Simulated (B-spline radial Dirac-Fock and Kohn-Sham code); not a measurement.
## Form factor and incoherent scattering function of K⁶⁺

System: potassium as K⁶⁺, configuration [Ne] 3s2 3p1.

Calculated with a radial finite-basis atomic code, using Dirac-Fock orbitals of the configuration average with a finite nucleus. f₀ is the Fourier transform of the spherical electron density, S the Waller-Hartree incoherent function, and s = sin θ/λ. The electron scattering factor follows from the Mott-Bethe formula f_e = 0.023934 Å⁻¹·(Z − f₀)/s².

```
s (Å⁻¹)      f₀       S  f_e (Å)
      0  13.000   0.000        –
   0.05  12.897   0.152   58.427
   0.06  12.852   0.218   40.871
   0.08  12.741   0.379   23.408
   0.09  12.674   0.474   18.693
   0.11  12.520   0.688   12.817
   0.14  12.245   1.057    8.249
   0.16  12.036   1.325    6.511
    0.2  11.571   1.885    4.445
   0.24  11.067   2.440    3.296
   0.29  10.417   3.083    2.443
   0.35   9.659   3.750    1.825
   0.42   8.855   4.398    1.376
    0.5   8.067   5.032    1.047
   0.61   7.180   5.830    0.760
   0.73   6.369   6.655    0.567
   0.88   5.458   7.605    0.419
   1.06   4.463   8.591    0.310
   1.28   3.440   9.547    0.227
   1.55   2.538  10.373    0.164
   1.86   1.913  10.978    0.118
   2.24   1.517  11.443    0.083
    2.7   1.279  11.823    0.058
```

f₀ starts at the number of electrons, 13, and has fallen to half at s ≈ 0.71 Å⁻¹. The sum of ⟨r²⟩ over the electrons is 5.642 bohr². For an ion f_e diverges as s goes to zero, because of the net charge.
